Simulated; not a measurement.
Reactions of CH4ClGaOS, SMILES `C[O][Ga]([SH])[Cl]`.

Computed with an electronic-structure code on PBE0-D4/def2-TZVP structures; ΔE is electronic, products minus reactants. CCSD(T)/CBS adds triple-zeta CCSD(T) − MP2 to the extrapolated MP2 energy (def2 sets, frozen cores). This one scheme is used for every species. DFT in def2-TZVPP. Open shells (•) are unrestricted, without spin–orbit coupling. For Br, Ga outer-core shells are correlated without core-valence functions, which leaves a few kJ/mol of doubt a bond. Scalar relativity is left out up to krypton. One conformer a species, not always the lowest.

| reaction | CCSD(T)/CBS(def2) (kJ/mol) |
| --- | --- |
| `C[O][Ga]([SH])[Cl]` + H₂S → `C[O][Ga]([SH])[SH]` + HCl | 27 |
| `C[O][Ga]([SH])[Cl]` + NH₃ → `C[O][Ga]([NH2])[Cl]` + H₂S | ? |
| `C[O][Ga]([SH])[Cl]` + HBr → `C[O][Ga]([SH])[Br]` + HCl | ? |
| `C[O][Ga]([SH])[Cl]` → `[SH][Ga][Cl]`• + `C[O]`• | ? |
| `C[O][Ga]([SH])[Cl]` + `CS[SiH](C)S` → `C[O][Ga]([SH])[SH]` + `CS[SiH](C)Cl` | -13 |
| `C[O][Ga]([SH])[Cl]` + HCl → `C[O][Ga]([Cl])[Cl]` + H₂S | -18 |
| `C[O][Ga]([SH])[Cl]` + `OCBF` → `COCBF` + `[OH][Ga]([SH])[Cl]` | -12 |
| `C[O][Ga]([SH])[Cl]` + H₂O → `C[O][Ga]([OH])[SH]` + HCl | 64 |
| `C[O][Ga]([SH])[Cl]` + H₂O → `C[O][Ga]([OH])[Cl]` + H₂S | 40 |
| `C[O][Ga]([SH])[Cl]` + CH₃OH → `C[O][Ga]([SH])[O]C` + HCl | 65 |

Problem. Fill in the missing values. (An estimate is asked.)

Solution. Computed: `C[O][Ga]([SH])[Cl]` + NH₃ → `C[O][Ga]([NH2])[Cl]` + H₂S: +49.9 kJ/mol; `C[O][Ga]([SH])[Cl]` + HBr → `C[O][Ga]([SH])[Br]` + HCl: -13.2 kJ/mol; `C[O][Ga]([SH])[Cl]` → `[SH][Ga][Cl]`• + `C[O]`•: +408.6 kJ/mol.

Largest T1 diagnostic: 0.019, for `C[O]`•.

Wall-clock times of runs on species here (2 to 13 atoms): PBE0-D4/def2-TZVPP single point (21 runs), 0.2 to 7.5 s each on 2 to 4 threads, plus one NVIDIA H100 GPU for one of the runs; PBE0-D4/def2-TZVP vibrational analysis (13 runs), 0.8 s to 4 min each on 2 to 4 threads, plus one NVIDIA H100 GPU for one of the runs. They ran on various AMD EPYC, Arm Neoverse and Intel Xeon processors (where recorded). Some hosts and some GPUs were shared, and the program was a development build.
